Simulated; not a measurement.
Values are calculated unless marked as measured or tabulated.
Coulomb parameter of the 6d shell of the dubnium ion Db+ in the model configuration [Rn] 5f14 6d3 7s1, as a second difference U = [E(n + 0.5) + E(n - 0.5) - 2 E(n)] / (0.5)^2 with all orbitals relaxed. "Bare": the charge of the atom changes with n. "Screened": the 7s shell takes up the change at fixed total charge, which measures U(6d,6d) + U(7s,7s) - 2 U(6d,7s). Level of theory: scalar-relativistic Kohn-Sham, r2SCAN, spin-unpolarised, spherical densities, finite nucleus; meta-GGA in the generalised Kohn-Sham scheme; Fermi nuclear charge, rms radius 5.96 fm (estimated from 0.836 A^(1/3) + 0.57 fm) (a radial shooting solver on a logarithmic mesh with Libxc functionals).

[
 {"case": "start", "configuration": "[Rn] 5f14 6d3 7s1", "E - E(n) (eV)": "0.000"},
 {"case": "bare +0.5", "configuration": "[Rn] 5f14 6d3.5 7s1", "E - E(n) (eV)": "-3.857"},
 {"case": "bare -0.5", "configuration": "[Rn] 5f14 6d2.5 7s1", "E - E(n) (eV)": "5.895"},
 {"case": "screened +0.5", "configuration": "[Rn] 5f14 6d3.5 7s0.5", "E - E(n) (eV)": "1.498"},
 {"case": "screened -0.5", "configuration": "[Rn] 5f14 6d2.5 7s1.5", "E - E(n) (eV)": "-1.483"}
]

U(bare) = 8.154 eV, U(screened by 7s) = 0.060 eV, against the Slater integral F0(6d,6d) = 10.582 eV with frozen orbitals.

Timing: 5 timed runs behind this took 0.18 to 0.19 s of wall time each (median 0.19 s), on one thread (processor not recorded).
